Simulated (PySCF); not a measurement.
CH5Ge2N, SMILES [CH]1=[N][GeH2][GeH2]1.

The structure is a stationary point at B3LYP-D3(BJ)/def2-SVP. The structure was generated by enumeration, and PubChem lists no compound with its InChIKey, so it may never have been made.

Two levels are set side by side: PBE/def2-TZVP (PySCF) and ωB97X/def2-TZVP (PySCF). Same geometry, gas phase. Differences are taken from unrounded values.

```
quantity                     ωB97X    PBE  PBE minus ωB97X
---------------------------  -----  -----  ---------------
orbital gap (eV)             10.21   3.39            -6.82
highest occupied level (eV)  -8.82  -5.37             3.46
lowest empty level (eV)       1.38  -1.98            -3.36
dipole moment (D)             1.94   1.54            -0.40
mean polarisability (bohr³)   80.1   83.7              3.7
```

Without exact exchange PBE keeps part of each electron's self-repulsion, which lifts occupied levels and narrows the gap. Loosely held outer electrons make PBE densities more polarisable. Differences between two approximate levels are no errors against the true value.

Rough cost on one machine, each run with all the roots and properties that it gave: ωB97X against PBE within a factor of 2.
